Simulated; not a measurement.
Relaxations of different proposals for one formula. C2H9NSi2, drawn as C[SiH2]/C=N/[SiH3]. Multiplicity 1 throughout.

Atoms are numbered as in this geometry, which each start damages in one way:

```xyz
14

C      2.2736     0.8353     0.2409
Si     1.4639    -0.6853    -0.4782
C     -0.3119    -0.7237     0.0070
N     -1.0880     0.2357    -0.3465
Si    -2.8108     0.2536     0.0951
H      1.7677     1.7426    -0.1485
H      2.1897     0.8106     1.3468
H      3.3441     0.8553    -0.0489
H      2.1377    -1.8867     0.0357
H      1.5707    -0.6505    -1.9442
H     -0.6807    -1.5631     0.5904
H     -3.4731    -0.9337    -0.4653
H     -2.9415     0.2425     1.5598
H     -3.4413     1.4674    -0.4443
```
Charge 0, spin multiplicity 1.

The numbers are results of PBE0/def2-TZVP, restricted, not measurements.

```
                                          start  first stationary point                                          final structure  point group  ΔE (kcal/mol)
-  --------------------------------------------  ----------------------  -------------------------------------------------------  -----------  -------------
A                            H12 moved onto Si2       very flat minimum  complex of CH6Si + CH3NSi (closest contact H···H 2.9 Å)           Cs           61.4
B                 bond C1-H7 stretched by 0.5 A                 minimum                                               same bonds           Cs            7.6
C                all coordinates scaled by 1.40                 minimum                                               same bonds           Cs            7.6
D                all coordinates scaled by 0.85                 minimum                                               same bonds           Cs            7.6
E  every atom displaced at random, sigma 0.10 A                 minimum                                               same bonds           Cs            7.6
F                all coordinates scaled by 1.20                 minimum                                               same bonds           Cs            7.6
G              positions of C1 and N4 exchanged                 minimum                                       N[SiH2]/C=C/[SiH3]           C1            0.0
```

ΔE is the electronic energy of the final structure above the lowest one found. Bonds are judged by distance (1.2 times the sum of covalent radii, 1.32 for bridging hydrogen, 1.5 where pieces are held stiffly; atoms across a flat four-ring of two O, N, S or halogen bridges, and doubly bridged s-block atoms, are not joined). A few starts can't show that the lowest structure is among them.
A: Distances between the pieces and their soft modes are only loosely converged.
